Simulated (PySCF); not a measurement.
# BeAt⁺: frontier orbitals

LC-ωPBE at R = 2.186 Å; basis Be def2-SVPD, At def2-SVPD with ECP60; scalar-relativistic core potentials; PySCF 2.14. State: ¹Σ⁺ (singlet), closed shell. Only the outer orbitals are listed, counted within each symmetry, core potentials removing the inner ones.

| orbital | occ. | ε (eV) | on Be (%) | main shells (%) |
| --- | --- | --- | --- | --- |
| 5σ | 2 | -30.42 | 5 | 95 At s |
| 6σ | 2 | -18.34 | 34 | 61 At p, 26 Be s, 8 Be p |
| 3π | 2 | -15.68 | 8 | 91 At p, 8 Be p |
| 3π | 2 | -15.68 | 8 | 91 At p, 8 Be p |
| 7σ | 0 | -7.84 | 89 | 54 Be s, 34 Be p, 8 At p |
| 4π | 0 | -5.22 | 88 | 88 Be p, 8 At p |
| 4π | 0 | -5.22 | 88 | 88 Be p, 8 At p |

Problem. Which are the highest filled and the lowest empty level, where do they sit, and how wide is the gap?

Solution. Highest filled 3π at -15.68 eV (in %: 91 At p, 8 Be p); lowest empty 7σ at -7.84 eV (in %: 54 Be s, 34 Be p, 8 At p); the gap at LC-ωPBE is 7.84 eV.

| Quantity | Value |
| --- | --- |
| bond order (Mayer) | 1.57 |
| ⟨S²⟩ | 0.000 |
| charge on Be (Mulliken, basis-dependent) | 0.89 |
| charge on Be (Löwdin, basis-dependent) | 0.68 |
| dipole moment (positive dipole points towards At; it is taken about the centre of mass and depends on that origin) | -8.60 D |

These are scalar-relativistic numbers at best; spin–orbit coupling would shift them, the dissociation energy most.
